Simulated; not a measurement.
Question: The mean radii <r> (bohr) of the occupied orbitals of an atom or ion are listed with their occupations. Method: scalar-relativistic Kohn-Sham, PBE, spin-polarised, spherical densities, finite nucleus; Fermi nuclear charge, rms radius of each element as measured or else 0.836 A^(1/3) + 0.57 fm; computed with a radial shooting solver on a logarithmic mesh with Libxc functionals.

orbital  occ.      <r>
1s up       1  0.01554
1s down     1  0.01554
2s up       1  0.06539
2s down     1  0.06539
2p up       3  0.05967
2p down     3  0.05967
3s up       1   0.1687
3s down     1   0.1687
3p up       3   0.1711
3p down     3   0.1710
3d up       5   0.1551
3d down     5   0.1551
4s up       1   0.3699
4s down     1   0.3699
4p up       3   0.3950
4p down     3   0.3950
4d up       5   0.4136
4d down     5   0.4134
4f up       7   0.4268
4f down     7   0.4255
5s up       1   0.7953
5s down     1   0.7916
5p up       3   0.8880
5p down     3   0.8854
5d up       5    1.045
6s up       1    1.587
6s down     1    1.608

Name the element and its charge. Open shells, if any, are filled with parallel spins first.

Answer: Z = 84, polonium, charge +9: Po9+ in [Xe] 4f14 5d5 6s2. The 1s radius gives Z: for a bare nucleus <r> = (2 gamma + 1)/(2Z) with gamma = sqrt(1 - (Z/c)^2), 0.01536 bohr for Z = 84, and screening makes it slightly larger (0.01554 here). The occupations add up to 75, and the charge is Z minus that.

Time and hardware: the run behind this took 0.29 s of wall time on one thread (processor not recorded).
